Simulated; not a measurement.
Results of a calculation; reference values are marked as such.
Problem. The californium ion Cf53+, configuration [Kr] 4d9. Level of theory: scalar-relativistic Kohn-Sham, SCAN, spin-polarised, spherical densities, finite nucleus; open shells are filled with parallel spins first (spin-orbit coupling, left out, can overturn this in heavy ions); meta-GGA in the generalised Kohn-Sham scheme; Fermi nuclear charge, rms radius 5.84 fm (estimated from 0.836 A^(1/3) + 0.57 fm) (a radial shooting solver on a logarithmic mesh with Libxc functionals). Some entries of the table are withheld. Estimate them.

orbital,occ.,eigenvalue (eV),r(max) (bohr)
1s up,1,-138329.8,0.007209
1s down,1,-138329.7,0.007209
2s up,1,-28735.50,0.04367
2s down,1,-28734.47,0.04367
2p up,3,-23816.43,0.03806
2p down,3,-23815.31,0.03805
3s up,1,-9378.283,0.1237
3s down,1,-9377.473,0.1237
3p up,3,-8018.630,0.1279
3p down,3,-8017.716,0.1279
3d up,5,-6968.404,0.1049
3d down,5,-6967.041,0.1050
4s up,1,-4172.308,(1)
4s down,1,-4167.792,(2)
4p up,3,-3686.762,0.2833
4p down,3,-3682.413,0.2833
4d up,5,(3),0.2798
4d down,4,(4),0.2798

Solution. 
(1) 4s up r(max) (bohr): 0.2662
(2) 4s down r(max) (bohr): 0.2662
(3) 4d up eigenvalue (eV): -3268.761
(4) 4d down eigenvalue (eV): -3264.432

Timing: the calculation behind this took 0.18 s of wall time on one thread (processor not recorded).
